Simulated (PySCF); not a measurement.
[Ra(H2O)3]2+ relaxed at several levels

Computed with PySCF 2.14.0, def2-SVP on the ligands, density fitting, scalar-relativistic core potentials, no spin-orbit coupling, vacuum. Each row is relaxed at its own level from the same template. Distances are means of the shortest metal–ligand contacts, charges and spins Mulliken's; removal energies are rigid, with the ligand's formal charge and no counterpoise, so too large; for an anion taken off a cation in vacuum most of it is the attraction of opposite charges, and multiply charged cations can part far more cheaply with an electron moved from ligand to metal.

| level | basis on the metal | point group | M–H2O (Å) | charge on M (e) | HOMO–LUMO gap (eV) | removal of one H2O (eV) | strongest infrared band, degenerate modes summed (cm⁻¹) | unstable modes (below −25 cm⁻¹) |
| --- | --- | --- | --- | --- | --- | --- | --- | --- |
| PBE | CRENBL with ECP78 | D3 | 2.740 | 1.50 | 6.21 | 1.67 | 496 | 0 (lowest -23 cm⁻¹, within noise) |
| TPSS | CRENBL with ECP78 | D3 | 2.743 | 1.53 | 6.58 | 1.61 | – | not given |

What does the calculation give for PBE0, CRENBL with ECP78?

point group: D3, M–H2O (Å): 2.738, charge on M (e): 1.58, HOMO–LUMO gap (eV): 8.89, removal of one H2O (eV): 1.63, strongest infrared band, degenerate modes summed (cm⁻¹): 515, unstable modes (below −25 cm⁻¹): 0 (lowest -22 cm⁻¹, within noise).
```xyz
10

Ra    0.0000    0.0000    0.0000
O     2.7382    0.0000    0.0000
H     3.3418    0.6222    0.4372
H     3.3418   -0.6223   -0.4372
O    -1.3691    2.3713    0.0000
H    -2.2098    2.5830    0.4372
H    -1.1320    3.2052   -0.4372
O    -1.3691   -2.3713    0.0000
H    -1.1321   -3.2052    0.4372
H    -2.2098   -2.5830   -0.4372
```

Members with unstable modes aren't minima as they stand: saddle points kept by symmetry or, where the modes are soft, flat surfaces and noise. Moved off a saddle point of the template and relaxed again: PBE, PBE0, TPSS. One start shape was tried for each, so a minimum needn't be the lowest isomer.

Timing: 11 timed runs behind this (inputs of 10 atoms) took 0.8 s to 2.9 min of wall time each (median 40 s), on 2 threads of Arm Neoverse N1 or Arm Neoverse V1. The hosts were shared with other jobs, which can slow a run.
